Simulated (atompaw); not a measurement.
## Scattering properties, PAW (atompaw) potential for Ir

| Property | Result |
| --- | --- |
| Element | iridium |
| Generator | atompaw 4.2.0.5 |
| Type | PAW |
| Functional | PBE |
| Relativity | scalar-relativistic |
| Frozen core | [Kr] 4d10 4f14 5s2 |
| Valence charge | 15 |
| Reference configuration | 5p6 5d7 6s1.75 6p0.25 |
| Partial waves | 6s (bound): rc 2.65 bohr; 6s channel at 2.6 Ry: rc 1.95 bohr; 5p (bound): rc 1.85 bohr; 6p (bound): rc 2.65 bohr; 5d (bound): rc 2.65 bohr; 5d channel at 0.2 Ry: rc 2.65 bohr |
| Local potential | ultrasoft scheme with l = 3 at 0 Ry, radius 2.00 bohr |
| Core correction | smooth core density matched at 1.55 bohr |
| Augmentation charge | sinc compensation charge, radius 2.65 bohr; PAW radius 2.65 bohr; waves and projectors: custom polynom vanderbiltortho |

The phase is arctan(r·u′/u) with u = r·R(r), unwrapped; energies in Ry, scanned from -6 to 5 Ry. A pole is an energy at which the radial function vanishes at the test radius. The pseudo phase is shifted by a multiple of π to meet the all-electron one at the reference energy, and phase errors are pseudo minus all-electron; the curves can meet again beyond the range given. Levels narrower than the energy grid can be missing from the lists of poles.

**Question.** For each channel, where are the poles, and over which energies does the pseudopotential scatter like the atom?

**Answer.**

```
channel  radius (bohr)  reference energy (Ry)  poles, all-electron  poles, pseudo  unbroken range about the reference energy with phases within 0.05 rad  phase error 1 Ry above the reference energy (rad)
      s           2.65                  -0.49                 1.48    -1.21, 1.49                                                            -1.1 to 4.7                                             +0.002
      p           2.65                  -0.11          -4.02, 3.14    -4.02, 3.27                                                        the whole range                                             +0.005
      d           2.65                  -0.56                -0.19          -0.19                                                        the whole range                                             +0.000
```

Note: ghost state, extra bound levels that the all-electron valence spectrum of the same l lacks: s at -16.8 eV. A true bound ghost makes a file unfit for plane-wave use.

Phases in the d channel:

```csv
E (Ry),all-electron,pseudo
-6.00,1.415,1.415
-5.52,1.408,1.409
-5.04,1.400,1.401
-4.56,1.391,1.391
-4.08,1.380,1.380
-3.60,1.366,1.366
-3.12,1.349,1.349
-2.64,1.325,1.325
-2.16,1.290,1.290
-1.68,1.229,1.229
-1.20,1.072,1.072
-0.72,-0.251,-0.250
-0.24,-1.542,-1.542
0.24,-1.718,-1.718
0.72,-1.820,-1.820
1.20,-1.934,-1.933
1.68,-2.124,-2.120
2.16,-2.574,-2.555
2.64,-3.547,-3.499
3.12,-4.177,-4.147
3.60,-4.417,-4.396
4.08,-4.533,-4.516
4.56,-4.602,-4.587
```

The atompaw run behind this took 9.9 s on one thread (processor not recorded).
